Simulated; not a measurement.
The numbers below are computed, except where a source is named.
The nuclear charge of neutral francium is varied continuously with 87 electrons held in [Rn] 7s1. Level of theory: Dirac Kohn-Sham, PBE, spin-unpolarised, spherical densities, finite nucleus; Fermi nuclear charge, rms radius 5.6951 fm (a radial shooting solver on a logarithmic mesh with Libxc functionals). By the Hellmann-Feynman theorem dE/dZ = E(electron-nucleus)/Z, the electronic potential at the nucleus (averaged over a nucleus of fixed radius).

| Z | E (hartree) | E(electron-nucleus)/Z (hartree) | HOMO | e(HOMO) (eV) | <r> HOMO (bohr) |
|---|---|---|---|---|---|
| 86.8 | -24176.0067 | -710.539 | 7s1/2 | -1.298 | 5.996 |
| 86.9 | -24247.1294 | -711.916 | 7s1/2 | -1.722 | 5.740 |
| 87 | -24318.3899 | -713.294 | 7s1/2 | -2.170 | 5.523 |
| 87.1 | -24389.7883 | -714.674 | 7s1/2 | -2.642 | 5.336 |
| 87.2 | -24461.3247 | -716.055 | 7s1/2 | -3.134 | 5.172 |
| 87.3 | -24532.9993 | -717.437 | 7s1/2 | -3.645 | 5.027 |
| 87.4 | -24604.8121 | -718.820 | 7s1/2 | -4.175 | 4.896 |
| 87.5 | -24676.7634 | -720.205 | 7s1/2 | -4.722 | 4.777 |
| 87.6 | -24748.8533 | -721.592 | 7s1/2 | -5.286 | 4.668 |
| 87.7 | -24821.0819 | -722.980 | 7s1/2 | -5.865 | 4.568 |
| 87.8 | -24893.4493 | -724.370 | 7s1/2 | -6.460 | 4.476 |
| 87.9 | -24965.9558 | -725.761 | 7s1/2 | -7.069 | 4.390 |
| 88 | -25038.6016 | -727.154 | 7s1/2 | -7.692 | 4.309 |

The central difference of E at Z = 87 is -713.295 hartree, to compare with the third column; the second derivative is -13.8 hartree.

Timing: 13 timed runs behind this needed 0.19 to 0.2 s of wall time each (median 0.19 s), on one thread (processor not recorded).
